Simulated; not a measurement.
**Molecular dynamics of CH₅AlBrCl**

Input:

```yaml
crystal:
  periodic: [false, false, false]
  atoms:
    - { symbol: Al, position_ang: [-0.035936, 0.179553, -0.026551] }
    - { symbol: H, position_ang: [-0.091615, -0.094067, 1.610887] }
    - { symbol: C, position_ang: [1.677487, 0.020286, -0.931682] }
    - { symbol: H, position_ang: [1.875327, -1.018574, -1.210831] }
    - { symbol: H, position_ang: [1.681831, 0.61243, -1.851132] }
    - { symbol: H, position_ang: [2.505431, 0.364228, -0.307442] }
    - { symbol: Cl, position_ang: [-1.898344, -0.24149, -0.926998] }
    - { symbol: Br, position_ang: [-0.178253, 2.583362, 1.100486] }
    - { symbol: H, position_ang: [-0.146426, 1.098372, 1.697165] }
basis:
  gaussian: { orbitals: def2-SVP }
hamiltonian:
  xc: hf
md:
  timestep: 0.5
  n_steps: 200
  ensemble: nve
  temperature: 100.0
  initial_velocities: maxwell_boltzmann
  seed: 11747
```

Run as:

```bash
$ dft run input.yaml --threads 2 --pin off --max-ram 3072MiB --backend cpu --events-out ev --progress --plain --runs-dir out
```

It starts at the highest image of a converged band, a first-order saddle point between two minima.

Output, in part (one step line in 4, the closing report, with atoms numbered from 0):

```
md step     0: t =     0.00 fs  T =   100.0 K  F+E_penalty+E_count = -90181.42260951 eV  E_kin = 0.090482 eV  conserved = -90181.33212751 eV  (35 SCF iters)
md step     4: t =     2.00 fs  T =    56.7 K  F+E_penalty+E_count = -90181.38266331 eV  E_kin = 0.051297 eV  conserved = -90181.33136595 eV  (25 SCF iters)
md step     8: t =     4.00 fs  T =    56.1 K  F+E_penalty+E_count = -90181.38248125 eV  E_kin = 0.050768 eV  conserved = -90181.33171334 eV  (25 SCF iters)
md step    12: t =     6.00 fs  T =    51.6 K  F+E_penalty+E_count = -90181.37839865 eV  E_kin = 0.046647 eV  conserved = -90181.33175122 eV  (25 SCF iters)
md step    16: t =     8.00 fs  T =    35.1 K  F+E_penalty+E_count = -90181.36308953 eV  E_kin = 0.031788 eV  conserved = -90181.33130120 eV  (26 SCF iters)
md step    20: t =    10.00 fs  T =    76.2 K  F+E_penalty+E_count = -90181.40104441 eV  E_kin = 0.068977 eV  conserved = -90181.33206724 eV  (26 SCF iters)
md step    24: t =    12.00 fs  T =    48.9 K  F+E_penalty+E_count = -90181.37563488 eV  E_kin = 0.044254 eV  conserved = -90181.33138105 eV  (27 SCF iters)
md step    28: t =    14.00 fs  T =    68.3 K  F+E_penalty+E_count = -90181.39337456 eV  E_kin = 0.061807 eV  conserved = -90181.33156803 eV  (26 SCF iters)
md step    32: t =    16.00 fs  T =   118.2 K  F+E_penalty+E_count = -90181.43864460 eV  E_kin = 0.106995 eV  conserved = -90181.33164970 eV  (34 SCF iters)
md step    36: t =    18.00 fs  T =   195.1 K  F+E_penalty+E_count = -90181.50751860 eV  E_kin = 0.176493 eV  conserved = -90181.33102607 eV  (32 SCF iters)
md step    40: t =    20.00 fs  T =   384.6 K  F+E_penalty+E_count = -90181.68130845 eV  E_kin = 0.347950 eV  conserved = -90181.33335866 eV  (31 SCF iters)
md step    44: t =    22.00 fs  T =   411.0 K  F+E_penalty+E_count = -90181.70172186 eV  E_kin = 0.371888 eV  conserved = -90181.32983405 eV  (32 SCF iters)
md step    48: t =    24.00 fs  T =   771.3 K  F+E_penalty+E_count = -90182.03229923 eV  E_kin = 0.697895 eV  conserved = -90181.33440376 eV  (31 SCF iters)
md step    52: t =    26.00 fs  T =   892.4 K  F+E_penalty+E_count = -90182.13872872 eV  E_kin = 0.807460 eV  conserved = -90181.33126838 eV  (32 SCF iters)
md step    56: t =    28.00 fs  T =  1165.3 K  F+E_penalty+E_count = -90182.38744222 eV  E_kin = 1.054394 eV  conserved = -90181.33304814 eV  (31 SCF iters)
md step    60: t =    30.00 fs  T =  1267.5 K  F+E_penalty+E_count = -90182.47714084 eV  E_kin = 1.146902 eV  conserved = -90181.33023928 eV  (32 SCF iters)
md step    64: t =    32.00 fs  T =  1527.8 K  F+E_penalty+E_count = -90182.71868730 eV  E_kin = 1.382394 eV  conserved = -90181.33629291 eV  (33 SCF iters)
md step    68: t =    34.00 fs  T =  1451.4 K  F+E_penalty+E_count = -90182.64334572 eV  E_kin = 1.313260 eV  conserved = -90181.33008583 eV  (34 SCF iters)
md step    72: t =    36.00 fs  T =  1709.5 K  F+E_penalty+E_count = -90182.88281547 eV  E_kin = 1.546833 eV  conserved = -90181.33598267 eV  (33 SCF iters)
md step    76: t =    38.00 fs  T =  1605.8 K  F+E_penalty+E_count = -90182.78123702 eV  E_kin = 1.452996 eV  conserved = -90181.32824140 eV  (34 SCF iters)
md step    80: t =    40.00 fs  T =  1815.7 K  F+E_penalty+E_count = -90182.97725735 eV  E_kin = 1.642924 eV  conserved = -90181.33433348 eV  (32 SCF iters)
md step    84: t =    42.00 fs  T =  1757.8 K  F+E_penalty+E_count = -90182.92117865 eV  E_kin = 1.590536 eV  conserved = -90181.33064304 eV  (35 SCF iters)
md step    88: t =    44.00 fs  T =  1923.4 K  F+E_penalty+E_count = -90183.07646778 eV  E_kin = 1.740300 eV  conserved = -90181.33616760 eV  (37 SCF iters)
md step    92: t =    46.00 fs  T =  1920.8 K  F+E_penalty+E_count = -90183.07228762 eV  E_kin = 1.737968 eV  conserved = -90181.33431955 eV  (37 SCF iters)
md step    96: t =    48.00 fs  T =  1849.1 K  F+E_penalty+E_count = -90183.00440776 eV  E_kin = 1.673113 eV  conserved = -90181.33129468 eV  (38 SCF iters)
md step   100: t =    50.00 fs  T =  1883.9 K  F+E_penalty+E_count = -90183.03722978 eV  E_kin = 1.704575 eV  conserved = -90181.33265495 eV  (26 SCF iters)
md step   104: t =    52.00 fs  T =  1820.3 K  F+E_penalty+E_count = -90182.97845214 eV  E_kin = 1.646999 eV  conserved = -90181.33145351 eV  (37 SCF iters)
md step   108: t =    54.00 fs  T =  1861.6 K  F+E_penalty+E_count = -90183.02096945 eV  E_kin = 1.684448 eV  conserved = -90181.33652123 eV  (37 SCF iters)
md step   112: t =    56.00 fs  T =  1650.4 K  F+E_penalty+E_count = -90182.82362061 eV  E_kin = 1.493296 eV  conserved = -90181.33032435 eV  (26 SCF iters)
md step   116: t =    58.00 fs  T =  1740.1 K  F+E_penalty+E_count = -90182.90985306 eV  E_kin = 1.574470 eV  conserved = -90181.33538312 eV  (35 SCF iters)
md step   120: t =    60.00 fs  T =  1582.0 K  F+E_penalty+E_count = -90182.75963242 eV  E_kin = 1.431457 eV  conserved = -90181.32817527 eV  (26 SCF iters)
md step   124: t =    62.00 fs  T =  1723.1 K  F+E_penalty+E_count = -90182.89353841 eV  E_kin = 1.559058 eV  conserved = -90181.33448053 eV  (35 SCF iters)
md step   128: t =    64.00 fs  T =  1614.6 K  F+E_penalty+E_count = -90182.79113011 eV  E_kin = 1.460914 eV  conserved = -90181.33021624 eV  (27 SCF iters)
md step   132: t =    66.00 fs  T =  1806.0 K  F+E_penalty+E_count = -90182.97080152 eV  E_kin = 1.634121 eV  conserved = -90181.33668012 eV  (37 SCF iters)
md step   136: t =    68.00 fs  T =  1762.9 K  F+E_penalty+E_count = -90182.92910317 eV  E_kin = 1.595109 eV  conserved = -90181.33399418 eV  (26 SCF iters)
md step   140: t =    70.00 fs  T =  1736.2 K  F+E_penalty+E_count = -90182.90228595 eV  E_kin = 1.570937 eV  conserved = -90181.33134845 eV  (26 SCF iters)
md step   144: t =    72.00 fs  T =  1801.6 K  F+E_penalty+E_count = -90182.96313233 eV  E_kin = 1.630162 eV  conserved = -90181.33297035 eV  (25 SCF iters)
md step   148: t =    74.00 fs  T =  1736.8 K  F+E_penalty+E_count = -90182.90215139 eV  E_kin = 1.571491 eV  conserved = -90181.33066035 eV  (32 SCF iters)
md step   152: t =    76.00 fs  T =  1869.1 K  F+E_penalty+E_count = -90183.02824097 eV  E_kin = 1.691215 eV  conserved = -90181.33702616 eV  (31 SCF iters)
md step   156: t =    78.00 fs  T =  1651.9 K  F+E_penalty+E_count = -90182.82466123 eV  E_kin = 1.494679 eV  conserved = -90181.32998242 eV  (26 SCF iters)
md step   160: t =    80.00 fs  T =  1779.4 K  F+E_penalty+E_count = -90182.94574681 eV  E_kin = 1.610073 eV  conserved = -90181.33567429 eV  (32 SCF iters)
md step   164: t =    82.00 fs  T =  1609.9 K  F+E_penalty+E_count = -90182.78541665 eV  E_kin = 1.456629 eV  conserved = -90181.32878750 eV  (26 SCF iters)
md step   168: t =    84.00 fs  T =  1655.3 K  F+E_penalty+E_count = -90182.83151637 eV  E_kin = 1.497717 eV  conserved = -90181.33379961 eV  (31 SCF iters)
md step   172: t =    86.00 fs  T =  1520.0 K  F+E_penalty+E_count = -90182.70617707 eV  E_kin = 1.375323 eV  conserved = -90181.33085387 eV  (26 SCF iters)
md step   176: t =    88.00 fs  T =  1571.8 K  F+E_penalty+E_count = -90182.75837068 eV  E_kin = 1.422224 eV  conserved = -90181.33614667 eV  (32 SCF iters)
md step   180: t =    90.00 fs  T =  1464.8 K  F+E_penalty+E_count = -90182.65955605 eV  E_kin = 1.325365 eV  conserved = -90181.33419113 eV  (33 SCF iters)
md step   184: t =    92.00 fs  T =  1371.7 K  F+E_penalty+E_count = -90182.57274670 eV  E_kin = 1.241130 eV  conserved = -90181.33161643 eV  (33 SCF iters)
md step   188: t =    94.00 fs  T =  1340.9 K  F+E_penalty+E_count = -90182.54568744 eV  E_kin = 1.213279 eV  conserved = -90181.33240843 eV  (25 SCF iters)
md step   192: t =    96.00 fs  T =  1272.6 K  F+E_penalty+E_count = -90182.48230737 eV  E_kin = 1.151481 eV  conserved = -90181.33082677 eV  (33 SCF iters)
md step   196: t =    98.00 fs  T =  1344.3 K  F+E_penalty+E_count = -90182.55292901 eV  E_kin = 1.216308 eV  conserved = -90181.33662151 eV  (33 SCF iters)
md step   200: t =   100.00 fs  T =  1116.8 K  F+E_penalty+E_count = -90182.34018283 eV  E_kin = 1.010459 eV  conserved = -90181.32972402 eV  (36 SCF iters)
Total energy: -90182.34018283 eV, -3314.1398739332 hartree
Atom 0 at    -0.014562     0.867992    -0.639834 Å, force     0.049180    -0.831559     2.494556 eV/Å
Atom 1 at    -0.085831    -5.567894     4.496861 Å, force     1.071133    -2.702209    -0.293497 eV/Å
Atom 2 at     1.712690    -0.245431    -0.624273 Å, force    -0.222158     1.677961     0.942382 eV/Å
Atom 3 at     1.380366    -1.143154    -0.091577 Å, force     0.028844    -0.020165    -0.161951 eV/Å
Atom 4 at     2.158729    -0.514247    -1.565103 Å, force     0.113737    -0.215739    -0.497450 eV/Å
Atom 5 at     2.501899     0.257381     0.013565 Å, force    -0.999126    -0.459644    -0.772896 eV/Å
Atom 6 at    -1.863673    -0.271217    -0.704248 Å, force     0.816391     0.723565    -0.482203 eV/Å
Atom 7 at    -0.210631     2.584196     1.070113 Å, force     0.213191    -0.874522    -1.522388 eV/Å
Atom 8 at     0.225070    -6.351900     4.411735 Å, force    -1.071193     2.702311     0.293447 eV/Å
Dipole moment:     0.463359    -0.053720    -0.618315 e Å
```

All steps were run. The conserved energy stayed within 0.55 meV per atom of its start (net change 0.27 meV per atom), so the integration is sound. The kinetic energy rose, since the run started high on the potential surface and went downhill. It ends in pieces (CH3AlBrCl + H2), so much of that is their flight and rotation, not heat. A run of 0.1 ps of so small a system gives no equilibrium averages. The orbitals stay closed-shell, which can raise the energy where a bond breaks towards radicals; this wasn't checked here.

Between its relaxed ends the band would form Al1–Br8, H2–H9 and break Al1–H2, Br8–H9. These pairs go: Al1–Br8 2.66 → 2.43 Å, H2–H9 1.20 → 0.85 Å, Al1–H2 1.66 → 8.23 Å, Br8–H9 1.60 → 9.55 Å. In the last frame they stand as after the step (other bonds may differ from the relaxed reactants and products). It ends as CH3AlBrCl + H2. Pairs count as bonded within 1.25 times the sum of covalent radii (0.12 Å more for H–H).

Last frame:

```xyz
9
Properties=species:S:1:pos:R:3
Al -0.015 0.868 -0.640
H -0.086 -5.568 4.497
C 1.713 -0.245 -0.624
H 1.380 -1.143 -0.092
H 2.159 -0.514 -1.565
H 2.502 0.257 0.014
Cl -1.864 -0.271 -0.704
Br -0.211 2.584 1.070
H 0.225 -6.352 4.412
```

Run time: 4.8 min on 2 threads of Arm Neoverse V1, with other jobs on the host, peak memory 0.23 GiB.
